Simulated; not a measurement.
Reactions of CH₂F₄OSn, SMILES `[F][SnH2][O]C(F)(F)F`.

Program: an electronic-structure code. Geometries: PBE0-D4/def2-TZVP. ΔE: electronic, gas phase. CBS: MP2 limit from def2 TZ/QZ plus the TZ coupled-cluster correction, frozen cores. This one scheme is used for every species. DFT in def2-TZVPP. B3LYP here is the variant with VWN-RPA as its local correlation; programs differ in this. def2 core potentials past Kr. For I, Sn outer-core shells are correlated without core-valence functions, which leaves a few kJ/mol of doubt a bond. One conformer a species, not always the lowest.

| reaction | B2PLYP (kcal/mol) | ωB97X-V (kcal/mol) | B3LYP-D4 (kcal/mol) | MP2/CBS(def2) (kcal/mol) |
| --- | --- | --- | --- | --- |
| `[F][SnH2][O]C(F)(F)F` + `C=C(N)CF` → `C=[C](N)[SnH2][F]` + `FCOC(F)(F)F` | 22.6 | 22.4 | 22.3 | 23.3 |
| `[F][SnH2][O]C(F)(F)F` + H₂ → `[F][SnH3]` + `OC(F)(F)F` | 4.7 | 5.2 | 5.6 | 8.3 |
| `[F][SnH2][O]C(F)(F)F` + `CCC(C)F` → `C[CH](F)[SnH2][F]` + `CCOC(F)(F)F` | 29.3 | 29.3 | 28.2 | 31.3 |
| `[F][SnH2][O]C(F)(F)F` + `C=CCI` → `[F][SnH2][I]` + `C=CCOC(F)(F)F` | -6.6 | -8.5 | -7.1 | -5.6 |

Problem. Give the CCSD(T)/CBS values in the same order. (An estimate is asked.)

Solution. The calculation gave: 22.9, 6.7, 30.1, -6.5 kcal/mol.

Largest T1 diagnostic: 0.014, for `[F][SnH3]`.

Wall-clock times of runs on species here: PBE0-D4/def2-TZVP vibrational analysis (7 runs), 0.15 s to 3.2 min each. They ran on 2 to 4 threads of Arm Neoverse V1 (where recorded), plus one NVIDIA H100 GPU for one of the runs. Some shared hosts and GPUs; development build.
